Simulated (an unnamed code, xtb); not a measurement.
**Isomers of C6H6OSi in order of energy**

7 gas-phase structures of C6H6OSi, from a drawn sample of its isomers (lower ones may exist). Each was relaxed with GFN2-xTB:

A. `C#CC1=C[Si@H](O)C=C1`, a singlet
B. `C#CC(C#C)=CO[SiH3]`, a singlet
C. `C#C/C=C(\C#C)O[SiH3]`, a singlet
D. `C#C/C=C(/C#C)O[SiH3]`, a singlet
E. a singlet given by its coordinates
F. `C#C[Si]1(O)C=CC=C1`, a singlet
G. `C#Cc1cocc1[SiH3]`, a singlet

E (Å):

```xyz
14

C    -1.7279    3.9647    3.5850
C    -1.8973    2.9977    2.8892
C    -2.1031    1.8688    2.0804
C    -1.1064    1.1280    1.5581
C     0.3081    1.3770    1.7494
C     1.0879    0.4935    1.1197
O     0.4971   -0.4956    0.4025
Si   -1.1613   -0.4058    0.4578
H    -1.5797    4.8123    4.1851
H    -3.1361    1.6100    1.8850
H    -1.6566   -1.6164    1.1036
H    -1.6482   -0.1872   -0.8994
H     0.6807    2.1939    2.3407
H     2.1662    0.4673    1.1113
```

Close contacts (Å): C1–C2 1.20, C2–C3 1.40, C3–C4 1.35, C4–C5 1.45, C4–Si8 1.89, C5–C6 1.34, C6–O7 1.36, O7–Si8 1.66, C1–H9 1.05, C3–H10 1.08, C5–H13 1.08, C6–H14 1.08, Si8–H11 1.46, Si8–H12 1.46.

Problem. Estimate their order in r2SCAN-D4/def2-SVP energy at these geometries, lowest first.

Solution. Calculated order at r2SCAN-D4/def2-SVP: F (0.000), A (0.278), E (0.568), G (1.081), D (2.528), C (2.545), B (2.682) eV. Less than 1 kcal/mol parts D and C, so the order within that pair means little.

Energies above the lowest of each column, in eV; the last columns are at PBE-D3(BJ)/def2-SVP geometries and were run for some of them only (a dash: not run or not comparable):

```tsv
structure	GFN2-xTB	HF/STO-3G	r2SCAN-D4/def2-SVP	PBE-D3(BJ)/def2-SVP	CCSD(T)/def2-SVP + ΔMP2/def2-TZVPP
F	1.167	0.170	0.000	0.000	0.000
A	0.585	0.620	0.278	0.213	0.427
E	0.000	0.297	0.568	0.413	1.085
G	0.437	0.000	1.081	–	–
D	1.047	2.778	2.528	–	–
C	1.021	2.768	2.545	–	–
B	1.126	2.741	2.682	–	–
```

CCSD(T)/def2-SVP + ΔMP2/def2-TZVPP puts F lowest of those it was run on; GFN2-xTB picks E, HF/STO-3G picks G. Flexible structures stand in one conformer each, not always the lowest. Frequencies (GFN2-xTB) were run for A, E, F alone. The ΔMP2 step shifts differences by up to 0.306 eV, which makes them less sure. ΔMP2 is the change of the MP2 energy from the smaller to the larger basis.

Over these structures GFN2-xTB departs from r2SCAN-D4/def2-SVP by 0.785 eV on average once a common shift is removed. The r2SCAN-D4/def2-SVP energy: about 2 s on a shared host (unnamed code).

Hardware used for the timed runs behind this: 4 threads of Arm Neoverse V1. The machines were shared, and the unnamed code was a development build.
